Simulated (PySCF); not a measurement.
Isomers of CH12N2Si4, one GFN2-xTB conformer each. Single-point energies are computed at PBE0/pcSseg-1 (PySCF, gas phase, no added dispersion term), electronic only.

Task: Rank them by PBE0/pcSseg-1 energy, lowest first (kcal/mol).
A. `[CH3:1][Si@@:2]1([NH2:3])[SiH2:4][SiH2:5][Si@H:6]1[NH2:7]` with C1–Si2–N3–H -43° and 177°, Si5–Si6–N7–H 42° and 179°
B. `[NH2:1][Si@@H:2]1[CH2:3][N:4]([SiH3:5])[SiH2:6][SiH2:7]1` with H–N1–Si2–C3 -48° and 175°, N1–Si2–C3–N4 -147°, Si2–C3–N4–Si5 -145°, C3–N4–Si6–Si7 -37°, N4–Si6–Si7–Si2 11°
C. `[SiH3:1][NH:2][Si@@H:3]1[CH2:4][SiH2:5][N:6]1[SiH3:7]` with Si1–N2–Si3–C4 169°
D. `[SiH3:1][N:2]([SiH3:3])[Si@H:4]1[NH:5][CH2:6][SiH2:7]1` with Si1–N2–Si4–N5 152°

Result: C (0.0), A (31.0), D (35.9), B (36.0).

As drawn, the lowest has a four-membered ring, which the highest lacks; the highest has an Si–Si bond, which the lowest lacks. Neighbours under 2.5 kcal/mol apart ([SiH3]N([SiH3])[Si@H]1NC[SiH2]1 and N[Si@@H]1CN([SiH3])[SiH2][SiH2]1) can change places with a better method, another conformer or zero-point energy. GFN2-xTB itself gives, in the same order: 0.0, 94.1, 27.7, 43.0. Both levels put the same isomer lowest; measured from each level's own lowest isomer, the values differ by up to 63.1 kcal/mol (C[Si@@]1(N)[SiH2][SiH2][Si@H]1N: 94.1 against 31.0).

Task: Which frontier levels, dipoles and rotational constants go with these structures?

Result: 
```
                          SMILES  HOMO (eV, PBE0/pcSseg-1)  LUMO (eV)  dipole (D)       A, B, C (MHz)
  [SiH3]N[Si@@H]1C[SiH2]N1[SiH3]                     -7.20      -0.24        1.34  1674, 894.0, 635.1
 C[Si@@]1(N)[SiH2][SiH2][Si@H]1N                     -5.93      -1.52        2.51   1307, 1031, 725.9
 [SiH3]N([SiH3])[Si@H]1NC[SiH2]1                     -6.80      -0.18        0.71  2020, 770.9, 672.6
N[Si@@H]1CN([SiH3])[SiH2][SiH2]1                     -6.58      -0.54        2.04  1778, 868.6, 635.9
```

Cost: 4 timed runs behind this (PBE0/pcSseg-1 NMR shielding; inputs of 19 atoms) took 38 to 70 s of wall time each, on one thread of various Arm Neoverse and Intel Xeon processors. The hosts were shared, so the times are rough.
